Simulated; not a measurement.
Hs4+, configuration [Rn] 5f14 6d4 (the NIST ground configuration). Method: Dirac Kohn-Sham, exchange-only LDA, spin-unpolarised, spherical densities, finite nucleus; open shells fill j = l - 1/2 first; Fermi nuclear charge, rms radius 5.97 fm (estimated from 0.836 A^(1/3) + 0.57 fm); computed with a radial shooting solver on a logarithmic mesh with Libxc functionals.

Normalised radial functions P(r) = r R(r) (large component), r in bohr:

r	5d5/2	6p1/2	6p3/2
0.0007345	0.0000	0.0265	0.0015
0.001168	0.0001	0.0379	0.0034
0.001843	0.0002	0.0543	0.0075
0.002931	0.0007	0.0792	0.0165
0.004625	0.0026	0.1152	0.0347
0.007355	0.0091	0.1652	0.0694
0.0116	0.0293	0.2183	0.1246
0.01831	0.0867	0.2382	0.1885
0.02912	0.2267	0.1441	0.2017
0.04594	0.4627	-0.1122	0.0582
0.07307	0.6187	-0.3258	-0.2200
0.1153	0.2080	-0.0220	-0.2022
0.1834	-0.7103	0.4472	0.2984
0.2893	-0.4929	-0.1563	0.1580
0.4564	1.0626	-0.5700	-0.5500
0.7259	1.3066	0.6666	0.1540
1.145	0.4181	1.0909	1.0258
1.822	0.0360	0.3966	0.6336
2.874	0.0006	0.0398	0.1166
4.571	0.0000	0.0006	0.0041
7.211	0.0000	0.0000	0.0000

5d5/2: eigenvalue -247.18 eV, 2 radial nodes at r = 0.129, 0.338 bohr, <r> = 0.649 bohr, 90 % of the charge inside 0.938 bohr. 6p1/2: eigenvalue -111.60 eV, 4 radial nodes at r = 0.0386, 0.117, 0.269, 0.584 bohr, <r> = 1.11 bohr, 90 % of the charge inside 1.58 bohr. 6p3/2: eigenvalue -80.527 eV, 4 radial nodes at r = 0.0509, 0.142, 0.316, 0.686 bohr, <r> = 1.34 bohr, 90 % of the charge inside 1.92 bohr.

Time and hardware: the run behind this took 0.3 s of wall time on one thread (processor not recorded).
